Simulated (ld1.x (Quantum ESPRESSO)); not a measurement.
**How hard is this Am TM semilocal potential?**

Am (Z = 95), norm-conserving Troullier–Martins (semilocal form), made with ld1.x (Quantum ESPRESSO) 7.5 (LDA (PZ), scalar-relativistic). Core [Xe] 4f14 5d10 5f6, reference 6s2 6p6 6d1 7s2 7p0. Waves: 6s (bound): rc 1.50 bohr; 6d (bound): rc 3.25 bohr; 6f channel at 0.35 Ry: rc 3.30 bohr; 6p (bound): rc 2.55 bohr. Local part: the p channel. Core correction: Bessel-smoothed model core inside 1.50 bohr.

Occupied shells without a wave of their own: 7s. They enter only through the test configuration that unscreens the potential, and ld1.x also counts them in the model core charge.

The pseudo-atom Hamiltonian at the reference potential is diagonalised in spherical Bessel functions j_l(qr) that vanish at 20 bohr, with q² up to the cutoff. All-electron valence levels (Ry): 6s -3.9876, 7s -0.3404, 6d -0.1668, 6p -1.8726, 7p -0.0876.

How do the lowest levels (Ry) of each channel move with the cutoff, and are there ghosts?

```
cutoff (Ry)     s #1     s #2     s #3     d #1    d #2    f #1     p #1     p #2    p #3  Σ f·Δε (mRy)
          8  -3.1961  -0.2466   0.0132  -0.1571  0.0541  0.0986  -1.8516  -0.0890  0.0549        1917.6
         15  -3.7349  -0.3061   0.0043  -0.1667  0.0534  0.0986  -1.8704  -0.0947  0.0532         598.9
         25  -3.9327  -0.3393  -0.0003  -0.1668  0.0534  0.0986  -1.8725  -0.0948  0.0531         123.9
         40  -3.9540  -0.3416  -0.0007  -0.1668  0.0534  0.0986  -1.8726  -0.0949  0.0531          76.3
         50  -3.9772  -0.3443  -0.0010  -0.1668  0.0534  0.0986  -1.8726  -0.0949  0.0531          24.5
         70  -3.9856  -0.3458  -0.0012  -0.1668  0.0534  0.0986  -1.8726  -0.0949  0.0531           4.6
        100  -3.9870  -0.3459  -0.0012  -0.1668  0.0534  0.0986  -1.8726  -0.0949  0.0531           1.6
        140  -3.9876  -0.3460  -0.0012  -0.1668  0.0534  0.0986  -1.8726  -0.0949  0.0531           0.2
        400  -3.9877  -0.3460  -0.0012  -0.1668  0.0534  0.0986  -1.8726  -0.0949  0.0531           0.0
```

Result: no extra level below or beside the all-electron valence levels (s, d, f, p tested); the semilocal form is local in each channel, so this says nothing of the separable form that plane-wave codes build from it; 10 mRy is reached at 60 Ry and 1 mRy at 110 Ry.

ld1.x takes every shell without a wave as core, so the model core holds the 7s electrons as well and exchange and correlation see them twice. This cancels in the reference configuration, but the file is broken for other ones, and its errors say nothing about a proper core correction. Test run stopped at test 8 of 9 (too many wavefunctions), 2 before it not solved.

The run behind this took 3 s on one thread (processor not recorded).
